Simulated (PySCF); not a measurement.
Removing an electron from `CCOC[O][GeH3]`

C3H10GeO2.
Geometry (PBE0-D3(BJ)/def2-SVP, Å), atoms numbered from 1 in this order:
```xyz
16
C3H10GeO2 angstrom
C     -2.537   -0.574   -0.362
C     -1.198    0.058   -0.686
O     -0.234   -0.134    0.318
C      0.306   -1.424    0.420
O      1.581   -1.338    0.922
Ge     2.566    0.087    0.428
H     -2.906   -0.214    0.611
H     -3.281   -0.318   -1.131
H     -2.470   -1.672   -0.316
H     -1.307    1.148   -0.789
H     -0.815   -0.326   -1.654
H     -0.292   -2.052    1.110
H      0.289   -1.899   -0.590
H      2.430    0.301   -1.093
H      2.173    1.346    1.212
H      3.989   -0.360    0.795
```

Level: wB97X-D/def2-SVPD (PySCF). Frontier orbitals with their largest atomic shares (Löwdin; up to four atoms above 4 %):

```tsv
orbital	ε (eV)	main atoms
HOMO−3	-11.36	O3 30 %, C2 15 %, O5 11 %, C1 9 %
HOMO−2	-10.79	O5 36 %, Ge6 15 %, O3 10 %, H16 6 %
HOMO−1	-10.23	O3 32 %, O5 25 %, Ge6 9 %, H15 8 %
HOMO	-9.39	?
LUMO	1.85	Ge6 51 %, H16 11 %, H15 11 %, H14 11 %
LUMO+1	2.12	Ge6 37 %, H14 11 %, O5 10 %, H15 8 %
LUMO+2	2.49	C1 26 %, H8 10 %, H9 10 %, Ge6 10 %
```

Question: What vertical ionisation energy does ΔSCF give, and how far is −ε(HOMO) from it?

Answer: ΔSCF: 9.61 eV (927 kJ/mol; threshold wavelength 129 nm); ⟨S²⟩ of the doublet left behind is 0.755, against 0.75 for a pure doublet. −ε(HOMO) is 9.39 eV, 0.22 eV below it. For the exact functional −ε(HOMO) would equal the first vertical ionisation energy; wB97X-D (range-separated hybrid) comes within 0.22 eV of that here. Holes in the HOMO−1 and HOMO−2 were tried too where these lie within 1.2 eV of the HOMO; the lowest converged state counts.

Question: On which atoms does the HOMO lie?

Answer: O5 (oxygen bonded to C and Ge) 29 %, O3 (ether oxygen) 27 %, C4 (sp3 carbon bearing two oxygens) 13 %, H13 (methylene hydrogen) 8 %, so no atom holds as much as 40 %. The HOMO−1 lies 0.84 eV lower.

Question: What total energies stand behind the ΔSCF value?

Answer: E(N) = -2347.31355 Eh and E(N − 1) = -2346.96038 Eh at the same geometry, 0.35317 Eh apart.

Question: What kinetic energy would electrons from this vertical process carry with Lyman-α light (10.199 eV)?

Answer: 10.20 − 9.61 = 0.59 eV.

Question: How many of the 10 lowest singlet excitations (vertical TDDFT, same level) lie below the ionisation energy?

Answer: All 10; they run from 7.01 to 8.71 eV.

Question: With α = 77.2 au, estimate the like-pair dispersion coefficient by London's formula C6 = (3/4)α²I.

Answer: I = 0.3532 Eh, so C6 ≈ 1580 au, a rough estimate.

The structure is a single PBE0-D3(BJ)/def2-SVP conformer in the gas phase; no vibrational or solvent corrections. The calculation is non-relativistic, for germanium too.

The pairwise dispersion term of wB97X-D wasn't added to the energies; at a given geometry it leaves orbitals and properties as they are.

Run time: the TDDFT wB97X-D/def2-SVPD run behind this (16 atoms in its input) took 2.4 min of wall time on one thread (processor not recorded).
